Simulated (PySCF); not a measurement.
Computed with PBE-D3(BJ)/def2-TZVP // PBE-D3(BJ)/def2-SVP (PySCF). All species are isolated molecules in the gas phase. One relaxed conformer stands for a flexible species; it need not be the lowest. Excitations are Tamm–Dancoff values on a coarser integration grid. The basis has no diffuse functions, so Rydberg states are missing or too high.

Reference species (SMILES): `c1c2cccnc2c([SiH3])c(S)c1` (C–C–S–H torsion 0°) (neutral, multiplicity 1).

```yaml
brightest of the four lowest singlets (TDA): 3.24 eV
HOMO: -5.51 eV
```

Changed species: `c1([SiH3])ccc(c2c1nccc2)S` (C–C–S–H torsion 139°).

Task: What does the change do to the brightest of the four lowest singlets (TDA) and HOMO?

Result: the brightest of the four lowest singlets (TDA) is nearly the same; the HOMO falls by 0.16 eV, to -5.67 eV.
